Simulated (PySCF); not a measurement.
A series of related molecules.

All values: PBE0/pcSseg-1 (PySCF) at GFN2-xTB geometries, gas phase, one conformer each.

Problem. Rank by HOMO–LUMO gap, lowest first.
A. `Cc1cccc2nn[nH]c12`
B. `C=Cn1nnc2cccc(C)c21`
C. `Clc1cccc2nn[nH]c12`

Solution. B (5.14 eV), C (5.65 eV), A (5.79 eV).

Problem. Rank by HOMO energy, highest first.
A. `n1nc2cccc(c2[nH]1)[SiH3]`
B. `C=Cn1nnc2cccc(C)c21`
C. `Cc1cccc2nn[nH]c12`

Solution. B (-6.65 eV), C (-6.96 eV), A (-7.26 eV).

Problem. Rank by the lowest IAO charge on any atom, highest value first.
A. `Cc1cccc2nn[nH]c12`
B. `[SiH3]C1=C2NN=NC2=CC=C1`
C. `C1=CC=C2NN=NC2=C1`
D. `Fc1cccc2nn[nH]c12`

Solution. C (-0.185 e), D (-0.269 e), B (-0.305 e), A (-0.429 e).

All values together:

```tsv
SMILES	change	formula	μ (D)	HOMO (eV)	LUMO (eV)	lowest IAO charge (e)	highest IAO charge (e)	lowest Hirshfeld charge (e)	highest Hirshfeld charge (e)
Cc1cccc2nn[nH]c12	parent	C7H7N3	4.46	-6.96	-1.18	-0.429 (C)	+0.307 (H)	-0.135 (N)	+0.163 (H)
c1ccc2[nH]nnc2c1	CH3 replaced by H	C6H5N3	4.05	-7.21	-1.30	-0.185 (C/N)	+0.308 (H)	-0.134 (N)	+0.166 (H)
C=Cn1nnc2cccc(C)c21	H replaced by vinyl	C9H9N3	4.19	-6.65	-1.50	-0.427 (C)	+0.179 (H)	-0.126 (N)	+0.062 (H)
[SiH3]c1cccc2nn[nH]c12	CH3 replaced by SiH3	C6H7N3Si	3.78	-7.26	-1.52	-0.305 (C)	+0.594 (Si)	-0.133 (N)	+0.310 (Si)
Cc1cccc2nnn(C)c12	H replaced by CH3	C8H9N3	4.59	-6.73	-1.04	-0.425 (C)	+0.183 (H)	-0.143 (N)	+0.063 (H)
Fc1cccc2nn[nH]c12	CH3 replaced by F	C6H4FN3	2.77	-7.24	-1.43	-0.269 (F)	+0.316 (H)	-0.129 (N)	+0.170 (H)
Clc1cccc2nn[nH]c12	CH3 replaced by Cl	C6H4ClN3	2.78	-7.25	-1.60	-0.181 (N)	+0.316 (H)	-0.129 (N)	+0.163 (H)
```

Conformers: `[CH2:1]=[CH:2][n:3]1[n:4][n:5][c:6]2[cH:7][cH:8][cH:9][c:10]([CH3:11])[c:12]12` with C1–C2–N3–N4 0°.

Problem. Give the shifts from the parent, `Cc1cccc2nn[nH]c12`.

Solution. 
```tsv
SMILES	change in μ (D)	change in HOMO (eV)	change in LUMO (eV)
c1ccc2[nH]nnc2c1	-0.41	-0.25	-0.12
C=Cn1nnc2cccc(C)c21	-0.27	+0.31	-0.32
[SiH3]c1cccc2nn[nH]c12	-0.68	-0.30	-0.34
Cc1cccc2nnn(C)c12	+0.13	+0.23	+0.14
Fc1cccc2nn[nH]c12	-1.69	-0.28	-0.25
Clc1cccc2nn[nH]c12	-1.68	-0.29	-0.42
```

Run times: 7 timed runs behind this (PBE0/pcSseg-1 NMR shielding; inputs of 14 to 21 atoms) needed 25 s to 2.5 min of wall time each (median 47 s), on one thread of Arm Neoverse V1 or Arm Neoverse V2 (where recorded). Some hosts were shared with other jobs, which can slow a run.
